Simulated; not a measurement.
Input (CCSD(T)/aug-cc-pV(D+d)Z):
A basis named .json is the Basis Set Exchange file of that set.

Input:
```yaml
crystal:
  periodic: [false, false, false]
  atoms:
    - {symbol: Si, position_ang: [-0.71665656, -0.86646976, -0.84113427]}
    - {symbol: N, position_ang: [0.10751157, 0.22789145, 0.21709779]}
    - {symbol: C, position_ang: [0.68869531, 1.46738397, -0.26026038]}
    - {symbol: H, position_ang: [0.26950714, 1.73570598, -1.22967960]}
    - {symbol: H, position_ang: [0.47278983, 2.28204489, 0.44020544]}
    - {symbol: H, position_ang: [1.77911259, 1.39727462, -0.36441074]}
    - {symbol: C, position_ang: [0.59800491, -0.18373014, 1.51785565]}
    - {symbol: H, position_ang: [0.37963815, 0.58612064, 2.26657835]}
    - {symbol: H, position_ang: [0.11333022, -1.10765925, 1.83239420]}
    - {symbol: H, position_ang: [1.68324409, -0.34811231, 1.51522946]}
    - {symbol: H, position_ang: [-1.52283401, -0.02264899, -1.77227721]}
    - {symbol: H, position_ang: [-1.61437845, -1.68931201, 0.02258372]}
basis:
  gaussian:
    orbitals: aug-cc-pV_D+d_Z.json
magnetization: {spin_polarized: true, initial_magnetization: 1}
correlation: {method: ccsd_t, electrons: outside_noble_gas}
output: {forces: true}
```

End of the output:

```
the calculation of the forces begins
Total energy: -11548.76021728 eV, -424.4091099542 hartree
Atom 0 at    -0.716657    -0.866470    -0.841134 Å, force    -0.198452    -0.293177    -0.282358 eV/Å
Atom 1 at     0.107512     0.227891     0.217098 Å, force    -0.203130     0.057257     0.042807 eV/Å
Atom 2 at     0.688695     1.467384    -0.260260 Å, force     0.081816     0.018722     0.025864 eV/Å
Atom 3 at     0.269507     1.735706    -1.229680 Å, force    -0.194966     0.116553    -0.446156 eV/Å
Atom 4 at     0.472790     2.282045     0.440205 Å, force    -0.093922     0.334094     0.300130 eV/Å
Atom 5 at     1.779113     1.397275    -0.364411 Å, force     0.457799    -0.034734    -0.045706 eV/Å
Atom 6 at     0.598005    -0.183730     1.517856 Å, force     0.082051     0.023010     0.021246 eV/Å
Atom 7 at     0.379638     0.586121     2.266578 Å, force    -0.094213     0.328805     0.305826 eV/Å
Atom 8 at     0.113330    -1.107659     1.832394 Å, force    -0.224747    -0.425639     0.137741 eV/Å
Atom 9 at     1.683244    -0.348112     1.515229 Å, force     0.455785    -0.071384    -0.006237 eV/Å
Atom 10 at    -1.522834    -0.022649    -1.772277 Å, force    -0.030112     0.044216    -0.103008 eV/Å
Atom 11 at    -1.614378    -1.689312     0.022584 Å, force    -0.037909    -0.097725     0.049852 eV/Å
Dipole moment:     0.194890     0.198808     0.194548 e Å
```

It need not be the lowest isomer of its formula.
